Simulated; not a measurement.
Values are calculated unless marked as measured or tabulated.
Species: W III. Configuration: [Xe] 4f14 5d4 (the NIST ground configuration). Code: a radial shooting solver on a logarithmic mesh with Libxc functionals. Model: Dirac Kohn-Sham, HCTH/407, spin-unpolarised, spherical densities, finite nucleus; open shells are shared between the two j in proportion to 2j + 1; Fermi nuclear charge, rms radius 5.3658 fm.

Normalised radial functions P(r) = r R(r) (large component), r in bohr:

```
   r/bohr * 5s1/2, o 4f5/2 (the largest magnitude, 1.31, reaches the edge; | marks zero, & curves that meet)
0.0007879                             o*
0.0009173                             o*
 0.001076                             o*
 0.001253                             o *
 0.001459                             o *
 0.001698                             o *
 0.001977                             o *
 0.002302                             o *
 0.002701                             o  *
 0.003145                             o  *
 0.003661                             o  *
 0.004262                             o  *
 0.004961                             o   *
 0.005776                             o   *
 0.006778                             o   *
 0.007891                             o   *
 0.009186                             o   *
  0.01069                             o   *
  0.01245                             o  *
  0.01449                             o  *
  0.01701                             o *
   0.0198                             o*
  0.02305                             &
  0.02683                           * o
  0.03124                          *  o
  0.03666                        *    o
  0.04268                       *     o
  0.04968                       *     o
  0.05784                       *     |o
  0.06733                         *   |o
  0.07839                           * | o
  0.09199                             |* o
   0.1071                             |   o*
   0.1247                             |     o*
   0.1451                             |       o*
    0.169                             |       *  o
   0.1967                             |    *         o
   0.2308                            *|                 o
   0.2687                      *      |                     o
   0.3128                  *          |                       o
   0.3642                *            |                         o
    0.424                   *         |                          o
   0.4975                         *   |                         o
   0.5792                             |    *                  o
   0.6743                             |             *       o
    0.785                             |                 o *
   0.9139                             |             o        *
    1.064                             |          o           *
    1.248                             |       o          *
    1.453                             |    o        *
    1.692                             |  o      *
     1.97                             | o   *
    2.293                             |o *
     2.67                             |&
    3.133                             &
    3.647                             &
    4.246                             &
    4.943                             &
    5.754                             &
    6.699                             &
    7.861                             &
    9.152                             &
    10.65                             &
```

5s1/2: eigenvalue -95.603 eV, 4 radial nodes at r = 0.0218, 0.0872, 0.227, 0.531 bohr, <r> = 1.07 bohr, 90 % of the charge inside 1.53 bohr. 4f5/2: eigenvalue -51.976 eV, 0 radial nodes, <r> = 0.599 bohr, 90 % of the charge inside 0.992 bohr.

Run time: the calculation behind this took 0.24 s (wall time) on one thread (processor not recorded).
